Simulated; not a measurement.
Computed with an electronic-structure code.

A structure relaxed at PBE0-D4/def2-TZVP, charge 0, multiplicity 1:

```xyz
8

B    -0.404    0.189    1.482
N    -0.241    0.079    0.135
C    -0.132   -0.011   -1.095
O     0.982   -0.375   -1.753
H    -0.769   -0.766    2.108
H    -0.167    1.236    2.016
H    -0.941    0.201   -1.794
H     1.672   -0.553   -1.100
```

(1) Give its formula and SMILES.

(2) Point group (tolerance 0.08 Å, 0.16 Å for H)?

(3) Summarise the bond lengths by kind.

Results:

(1) CH4BNO, `BN=CO`.

(2) Cs.

(3) 1 × B–N 1.361 Å; 2 × B–H 1.199 Å; 1 × C–N 1.238 Å; 1 × C–O 1.344 Å; 1 × C–H 1.090 Å; 1 × H–O 0.966 Å.

Wall times of runs on this molecule (8 atoms): PBE0-D4/def2-TZVP relaxation, 36 s; PBE0-D4/def2-TZVP vibrational analysis, 2 min. They ran on 2 threads of Arm Neoverse N1. The hosts were shared, and the program was a development build.
